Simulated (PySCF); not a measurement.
BrGaH3N, SMILES [NH2][GaH][Br]. Atoms are numbered in the order given.

```xyz
6

Ga     0.4140    -0.8846     0.0000
H      1.8953    -1.3367     0.0000
Br    -0.1344     1.3526     0.0000
N     -1.0136    -1.9889     0.0000
H     -1.9742    -1.6579     0.0000
H     -0.9546    -3.0031     0.0000
```
Charge 0, spin multiplicity 1.

Coordinates come from a TPSSh-D3(BJ)/def2-SVP optimisation. The values are those of a single conformer.

These are B3LYP/def2-TZVPD (PySCF) values and carry that method's errors.

Mulliken values depend strongly on the basis, most of all with diffuse functions as here. ESP charges are fitted to the potential on shells at 1.4 to 2.0 van der Waals radii. Atomic charges (e):

```json
[
 {"atom": "Ga1", "IAO": "0.66", "Mulliken": "0.41", "meta-Löwdin": "0.53", "ESP fit": "0.68"},
 {"atom": "H2", "IAO": "-0.13", "Mulliken": "-0.16", "meta-Löwdin": "-0.06", "ESP fit": "-0.14"},
 {"atom": "Br3", "IAO": "-0.28", "Mulliken": "-0.35", "meta-Löwdin": "-0.29", "ESP fit": "-0.28"},
 {"atom": "N4", "IAO": "-0.80", "Mulliken": "-0.32", "meta-Löwdin": "-0.64", "ESP fit": "-0.98"},
 {"atom": "H5", "IAO": "0.27", "Mulliken": "0.21", "meta-Löwdin": "0.23", "ESP fit": "0.36"},
 {"atom": "H6", "IAO": "0.27", "Mulliken": "0.20", "meta-Löwdin": "0.23", "ESP fit": "0.37"}
]
```
